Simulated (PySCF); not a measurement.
A PySCF script (with the pyscf-properties extension) for the NMR shieldings of `FC([Si@H](B)BC#C)(F)F`, C₃H₅B₂F₃Si, on a GFN2-xTB geometry:

```python
import basis_set_exchange as bse
import numpy as np
from pyscf import gto, dft
from pyscf.prop import nmr

atoms = """
B    -0.821640   -1.482333   -1.676247
Si   -0.659705    0.285053   -0.856400
B     1.189315    0.967255   -0.695524
C     1.981154    0.636341    0.519239
C     2.581496    0.362621    1.532799
C    -1.313776    0.105230    0.999200
F    -2.619536   -0.242751    1.068598
F    -1.196714    1.235106    1.731828
F    -0.643273   -0.850488    1.683309
H    -0.993309   -1.597620   -2.826440
H    -0.677055   -2.460809   -1.053319
H    -1.619486    1.318199   -1.315101
H     1.686990    1.597181   -1.548412
H     3.104860    0.126541    2.414304
"""
names = dict.fromkeys(["B", "Si", "C", "F", "H"], "pcSseg-1")
basis = {el: gto.basis.parse(bse.get_basis(n, elements=[el], fmt="nwchem")) for el, n in names.items()}
mol = gto.M(atom=atoms, basis=basis, charge=0, verbose=0)
mf = dft.RKS(mol, xc="PBE0")
mf.grids.level = 2
mf.grids.alignment = dft.numint.BLKSIZE   # the property module wants whole blocks of grid points
mf.conv_tol = 1e-9
mf.kernel()

calc = nmr.RKS(mf)   # GIAO
C = mf.mo_coeff
Co = C[:, mf.mo_occ > 0]
resp = mf.gen_response(singlet=True, hermi=2)
def vind(x):   # induced exchange potential for any number of trial vectors
    d = np.einsum("pi,xij,qj->xpq", C, 2 * x.reshape(-1, C.shape[1], Co.shape[1]), Co, optimize=True)
    return np.einsum("xpq,pi,qj->xij", resp(d - d.transpose(0, 2, 1)), C, Co, optimize=True).ravel()
mo1, _ = nmr.rhf.solve_mo1(calc, with_cphf=vind)
sigma = calc.kernel(mo1)
for i, s in enumerate(sigma):   # ppm
    print("%2d %-2s %9.2f" % (i, mol.atom_pure_symbol(i), np.trace(s) / 3))
```

Task: What are the results?

Result: 
```
 0 B     -14.79
 1 Si    391.04
 2 B      12.02
 3 C      84.04
 4 C       4.08
 5 C      43.08
 6 F     229.61
 7 F     236.87
 8 F     237.23
 9 H      21.25
10 H      21.01
11 H      26.97
12 H      23.15
13 H      23.65
```

These numbers come from an equivalent density-fitted implementation of the same equations, which agrees with the script to about 0.01 ppm for H and up to a few tenths of a ppm for heavy atoms, so last digits may differ.

Size and cost of the density-fitted run: 185 basis functions, 69 s wall time on 1 thread of an Arm Neoverse N1, shared host; peak memory 0.82 GiB.
